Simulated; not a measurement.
The chlorine ion Cl2+, configuration [He] 2s2 2p5.75 3s2 3p3 4p0.25 (fractional occupations, a model configuration). All-electron calculation, scalar-relativistic Kohn-Sham, LDA (Slater exchange, Perdew-Wang correlation), spin-polarised, spherical densities, point nucleus; open shells are filled with parallel spins first. Program: a radial shooting solver on a logarithmic mesh with Libxc functionals.

X-ray form factor f0, the Fourier transform of the density (f0(0) = 15):

sin(theta)/lambda (1/angstrom),f0 (electrons)
0.05,14.659
0.1,13.807
0.15,12.725
0.2,11.587
0.25,10.503
0.3,9.550
0.4,8.120
0.5,7.170
0.6,6.440
0.8,5.139
1,3.971
1.25,2.863
1.5,2.160
2,1.504

The calculation behind this took 0.19 s on one thread of Arm Neoverse N1. The host was shared with other jobs, which can slow a run.
